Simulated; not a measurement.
A set of 12 reactions (ligand exchange), with CCSD(T)/CBS values in kJ/mol:

```tsv
reaction	ΔE
`CCB[SeH]` + `N[SiH3]` → `CCBN[SiH3]` + H₂Se	-43.3
`O[Si](F)(Cl)O[SiH3]` + `C=N` → `C=N[Si](O)(F)Cl` + `O[SiH3]`	81.2
`B[SiH](N)P` + `OB(F)F` → `FB(F)OP` + `B[SiH2]N`	65.0
`C[O][GeH]([NH2])[Cl]` + H₂Se → `C[O][GeH]([Cl])[SeH]` + NH₃	-49.4
`[F][Hf]([F])([Cl])[c]1ccccc1` + HI → `[F][Hf]([F])([Cl])[I]` + `c1ccccc1`	-180.7
`C[SiH2]C1=C[SiH2]1` + `BNC` → `BN(C)[SiH2]C` + `C1=C[SiH2]1`	-17.6
`BN[SiH](C)C` + `O[SiH3]` → `C[SiH](C)O[SiH3]` + `BN`	-70.3
`[NH]=[Mo](=[NH])([F])[Cl]` + NH₃ → `[NH]=[Mo](=[NH])([NH2])[Cl]` + H–F	39.7
`C[Si](F)(F)[GeH3]` + `[SiH3]N[SiH3]` → `[SiH3][N]([SiH3])[GeH3]` + `C[SiH](F)F`	-10.8
`CBBO` + CH₃OH → `CBBOC` + H₂O	-11.3
`FB[SiH2][SiH3]` + `OBF` → `FBO[SiH2][SiH3]` + `BF`	-100.1
`CCC[CH](Cl)[InH2]` + `N=C=O` → `O=C=[N][InH2]` + `CCCCCl`	-100.5
```

Computed with an electronic-structure code on PBE0-D4/def2-TZVP structures; ΔE is electronic, products minus reactants. CCSD(T)/CBS adds triple-zeta CCSD(T) − MP2 to the extrapolated MP2 energy (def2 sets, frozen cores). This one scheme is used for every species. Functionals use def2-TZVPP. B3LYP here is the variant with VWN-RPA as its local correlation; programs differ in this. Elements past krypton have def2 core potentials. For Ge, Hf, I, In, Mo, Se outer-core shells are correlated without core-valence functions, which leaves a few kJ/mol of doubt a bond. Scalar relativity is left out up to krypton. One conformer a species, not always the lowest.

Question: Give the mean, mean absolute and largest difference (level minus CCSD(T)/CBS, kJ/mol) for: r2SCAN-D4, B3LYP-D4, ωB97M-V, B2PLYP, PBE, PBE0, B3LYP, HF/def2-TZVPP, MP2/def2-TZVPP, SCS-MP2/def2-TZVPP, CCSD/def2-TZVPP, HF/def2-QZVPP, SCS-MP2/def2-QZVPP, MP2/CBS(def2). (Best estimate.)

Answer: The calculation gave: 
| level | mean | mean absolute | largest |
| --- | --- | --- | --- |
| r2SCAN-D4 | 4.0 | 6.8 | 19.6 |
| B3LYP-D4 | -0.3 | 4.9 | 10.6 |
| ωB97M-V | 0.3 | 3.4 | 12.0 |
| B2PLYP | -1.1 | 5.6 | -14.2 |
| PBE | 8.7 | 12.1 | 29.8 |
| PBE0 | 4.9 | 9.2 | 19.3 |
| B3LYP | 0.0 | 9.1 | 18.5 |
| HF/def2-TZVPP | -12.2 | 20.8 | -77.5 |
| MP2/def2-TZVPP | -1.6 | 3.3 | -10.7 |
| SCS-MP2/def2-TZVPP | -3.5 | 5.7 | -16.8 |
| CCSD/def2-TZVPP | -1.4 | 5.0 | -15.6 |
| HF/def2-QZVPP | -12.8 | 21.8 | -79.6 |
| SCS-MP2/def2-QZVPP | -3.8 | 5.0 | -16.0 |
| MP2/CBS(def2) | -1.8 | 4.4 | 9.5 |

The largest T1 diagnostic in the set is 0.021, for `[NH]=[Mo](=[NH])([F])[Cl]` (customary mark 0.02).

CCSD(T)/CBS is a level of theory with its own doubt, and the functionals carry their triple-zeta basis error, so these figures describe this set and don't rank the functionals.

Wall-clock times of runs on species here (2 to 16 atoms): PBE0-D4/def2-TZVPP single point (45 runs), 0.15 to 8.5 s each on 2 to 4 threads, plus one NVIDIA H100 GPU for 4 of the runs; B97M-V/def2-TZVPP single point (36 runs), 0.45 to 17 s each on 2 to 4 threads, plus one NVIDIA H100 GPU for 2 of the runs; MP2/def2-QZVPP single point (31 runs), 2.7 to 40 s each on 2 to 4 threads, plus one NVIDIA H100 GPU for 7 of the runs; PBE0-D4/def2-TZVP vibrational analysis (35 runs), 0.8 s to 4.2 min each on 2 to 4 threads, plus one NVIDIA H100 GPU for 2 of the runs. They ran on various AMD EPYC, Arm Neoverse and Intel Xeon processors (where recorded). Some hosts and some GPUs were shared with other jobs. The program was a development build.
